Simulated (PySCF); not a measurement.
TlAt⁺ at UHF-MP2

Level: UHF-MP2. PySCF, scalar-relativistic core potentials, basis sets Tl def2-SVP with ECP60, At def2-SVP with ECP60.

| Item | Value |
| --- | --- |
| state | ²Π (doublet), unpaired electrons π ↑ |
| bond length | 3.541 Å |
| harmonic wavenumber | 54.5 cm⁻¹ |
| force constant | 0.181 mdyn/Å |
| rotational constant Be | 0.01296 cm⁻¹ |
| anharmonicity ωexe | 0.256 cm⁻¹ |
| vibration–rotation constant αe | 6.36e-05 cm⁻¹ |

Correlated steps freeze 8 core orbitals. These are scalar-relativistic numbers at best; spin–orbit coupling would shift them, the dissociation energy most. The state was picked by a PBE0 search and need not be the measured ground state.
